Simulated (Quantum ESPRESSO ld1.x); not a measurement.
Input file for ld1.x (Quantum ESPRESSO 7.5):

```
 &input
    zed=96.0,
    iswitch=1,
    rel=1,
    dft='RXC-VWN',
    config='[Rn] 5f7 7s1',
    verbosity='high',
    prefix='ld1',
    max_out_wfc=37,
    file_charge='ld1.rho',
 /
```

Command: `OMP_NUM_THREADS=1 ld1.x < ld1.in > ld1.out`

Standard output:

```
     Program LD1 v.7.5 starts

     --------------------------- All-electron run ----------------------------

     scalar relativistic calculation

     atomic number is 96.00
     dft =RXC-VWN   lsd =0 sic =0 latt =0  beta=0.20 tr2=1.0E-14
     Exchange-correlation= RXC-VWN
                           (   3   2   0   0   0   0   0)
     mesh =2147 r(mesh) =  99.84828 a.u. xmin = -8.00 dx = 0.00800
     1 Ry =  13.60569312 eV, c = 137.03599908

     n l     nl                  e(Ry)          e(Ha)          e(eV)
     1 0     1S 1( 2.00)   -9407.515493515   -4703.757746757-127995.7688546
     2 0     2S 1( 2.00)   -1790.468101382    -895.234050691 -24360.5595339
     2 1     2P 1( 6.00)   -1465.570216010    -732.785108005 -19940.0986092
     3 0     3S 1( 2.00)    -459.655299055    -229.827649527  -6253.9289413
     3 1     3P 1( 6.00)    -370.335231337    -185.167615669  -5038.6675102
     4 0     4S 1( 2.00)    -121.055903075     -60.527951537  -1647.0494680
     4 1     4P 1( 6.00)     -91.906615596     -45.953307798  -1250.4532078
     3 2     3D 1(10.00)    -298.172616796    -149.086308398  -4056.8451218
     5 0     5S 1( 2.00)     -28.520206105     -14.260103053   -388.0371721
     5 1     5P 1( 6.00)     -19.269414669      -9.634707334   -262.1737426
     4 2     4D 1(10.00)     -64.409249488     -32.204624744   -876.3324828
     6 0     6S 1( 2.00)      -5.263468378      -2.631734189    -71.6131355
     5 2     5D 1(10.00)     -10.039401136      -5.019700568   -136.5930110
     4 3     4F 1(14.00)     -35.772277675     -17.886138838   -486.7066324
     6 1     6P 1( 6.00)      -3.049310099      -1.524655049    -41.4879774
     5 3     5F 1( 7.00)      -1.666679710      -0.833339855    -22.6763327
     7 0     7S 1( 1.00)      -1.248066712      -0.624033356    -16.9808127

     final scf error:  7.8E-15 reached in  29 iterations

     Etot =  -62266.276500 Ry,  -31133.138250 Ha, -847175.849971 eV

     Ekin =   74460.866468 Ry,   37230.433234 Ha, 1013091.698836 eV
     Encl = -158802.573844 Ry,  -79401.286922 Ha,-2160619.086864 eV
     Eh   =   22916.467011 Ry,   11458.233506 Ha,  311794.417621 eV
     Exc  =    -841.036135 Ry,    -420.518068 Ha,  -11442.879564 eV

     normalization and overlap integrals

     s(1S/1S) =  1.000000  <r> =   0.0128  <r2> =    0.0002  r(max) =   0.0076
     s(1S/2S) = -0.060011
     s(1S/3S) = -0.026165
     s(1S/4S) = -0.013386
     s(1S/5S) = -0.006880
     s(1S/6S) = -0.003099
     s(1S/7S) = -0.001196
     s(2S/2S) =  1.000000  <r> =   0.0539  <r2> =    0.0035  r(max) =   0.0454
     s(2S/3S) = -0.017385
     s(2S/4S) = -0.008448
     s(2S/5S) = -0.004288
     s(2S/6S) = -0.001926
     s(2S/7S) = -0.000743
     s(2P/2P) =  1.000000  <r> =   0.0508  <r2> =    0.0032  r(max) =   0.0393
     s(2P/3P) = -0.012907
     s(2P/4P) = -0.005990
     s(2P/5P) = -0.002918
     s(2P/6P) = -0.001163
     s(3S/3S) =  1.000000  <r> =   0.1391  <r2> =    0.0222  r(max) =   0.1284
     s(3S/4S) = -0.006311
     s(3S/5S) = -0.003072
     s(3S/6S) = -0.001367
     s(3S/7S) = -0.000527
     s(3P/3P) =  1.000000  <r> =   0.1443  <r2> =    0.0242  r(max) =   0.1326
     s(3P/4P) = -0.005129
     s(3P/5P) = -0.002396
     s(3P/6P) = -0.000947
     s(4S/4S) =  1.000000  <r> =   0.2997  <r2> =    0.1013  r(max) =   0.2858
     s(4S/5S) = -0.002272
     s(4S/6S) = -0.000983
     s(4S/7S) = -0.000377
     s(4P/4P) =  1.000000  <r> =   0.3247  <r2> =    0.1196  r(max) =   0.3072
     s(4P/5P) = -0.001816
     s(4P/6P) = -0.000699
     s(3D/3D) =  1.000000  <r> =   0.1314  <r2> =    0.0202  r(max) =   0.1086
     s(3D/4D) = -0.003776
     s(3D/5D) = -0.001572
     s(5S/5S) =  1.000000  <r> =   0.6140  <r2> =    0.4214  r(max) =   0.5872
     s(5S/6S) = -0.000668
     s(5S/7S) = -0.000253
     s(5P/5P) =  1.000000  <r> =   0.6934  <r2> =    0.5396  r(max) =   0.6516
     s(5P/6P) = -0.000467
     s(4D/4D) =  1.000000  <r> =   0.3357  <r2> =    0.1295  r(max) =   0.3096
     s(4D/5D) = -0.001336
     s(6S/6S) =  1.000000  <r> =   1.3436  <r2> =    2.0158  r(max) =   1.2357
     s(6S/7S) = -0.000141
     s(5D/5D) =  1.000000  <r> =   0.8051  <r2> =    0.7360  r(max) =   0.7347
     s(4F/4F) =  1.000000  <r> =   0.3277  <r2> =    0.1251  r(max) =   0.2660
     s(4F/5F) = -0.000692
     s(6P/6P) =  1.000000  <r> =   1.6661  <r2> =    3.1189  r(max) =   1.4854
     s(5F/5F) =  1.000000  <r> =   1.2077  <r2> =    1.7758  r(max) =   0.9191
     s(7S/7S) =  1.000000  <r> =   3.2491  <r2> =   11.7376  r(max) =   2.9555

     ------------------------ End of All-electron run ------------------------
```

Run on one thread of a shared host, so times are rough (Intel(R) Xeon(R) Processor @ 2.60GHz): 0.83 s of CPU time, 0.86 s wall, 29 iterations on 2147 mesh points.
